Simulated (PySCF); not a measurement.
**Cost of excited-state runs on `C[P](C)(C)->[Tc](<-[C-]#[O+])(<-[C-]#[O+])(<-[C-]#[O+])<-[P](C)(C)C`, C9H18O3P2Tc, doublet**

Geometry:
| atom | x (Å) | y (Å) | z (Å) |
| --- | --- | --- | --- |
| Tc1 | -0.001 | -0.005 | 0.503 |
| C2 | -0.007 | -0.025 | 2.437 |
| O3 | -0.011 | -0.036 | 3.596 |
| P4 | 2.308 | 0.007 | -0.038 |
| C5 | 2.770 | -0.098 | -1.822 |
| C6 | 3.313 | 1.461 | 0.457 |
| C7 | 3.356 | -1.345 | 0.626 |
| H8 | 3.854 | -0.092 | -1.947 |
| H9 | 2.339 | 0.750 | -2.354 |
| H10 | 2.362 | -1.018 | -2.241 |
| H11 | 2.891 | 2.359 | 0.010 |
| H12 | 3.262 | 1.558 | 1.541 |
| H13 | 4.351 | 1.348 | 0.142 |
| H14 | 3.301 | -1.318 | 1.714 |
| H15 | 2.964 | -2.302 | 0.285 |
| H16 | 4.391 | -1.236 | 0.304 |
| C17 | -0.016 | 1.912 | 0.248 |
| O18 | -0.027 | 3.049 | 0.009 |
| P19 | -2.308 | -0.005 | -0.054 |
| C20 | -2.756 | 0.077 | -1.844 |
| C21 | -3.329 | -1.443 | 0.453 |
| C22 | -3.350 | 1.364 | 0.583 |
| H23 | -3.839 | 0.078 | -1.976 |
| H24 | -2.328 | -0.782 | -2.359 |
| H25 | -2.337 | 0.987 | -2.273 |
| H26 | -2.911 | -2.351 | 0.020 |
| H27 | -3.287 | -1.528 | 1.538 |
| H28 | -4.363 | -1.325 | 0.129 |
| H29 | -3.302 | 1.354 | 1.671 |
| H30 | -2.949 | 2.313 | 0.230 |
| H31 | -4.384 | 1.258 | 0.255 |
| C32 | 0.016 | -1.917 | 0.211 |
| O33 | 0.029 | -3.048 | -0.052 |

PySCF with density fitting, on 4 threads of an Arm Neoverse V2, shared host. Command: `OMP_NUM_THREADS=4 python excited_run.py task.json out`

Task: How long does this run take, and how much memory?
- open-shell absorption, PBE0/def2-SVP (def2-TZVP on Tc); 15 states; Tamm-Dancoff; writes grids

Result: 
| run | level | basis functions | wall time | peak memory (GiB) |
| --- | --- | --- | --- | --- |
| open-shell absorption | PBE0/def2-SVP (def2-TZVP on Tc) | 334 | 6.9 min | 2.5 |

Times from a shared host are rough.
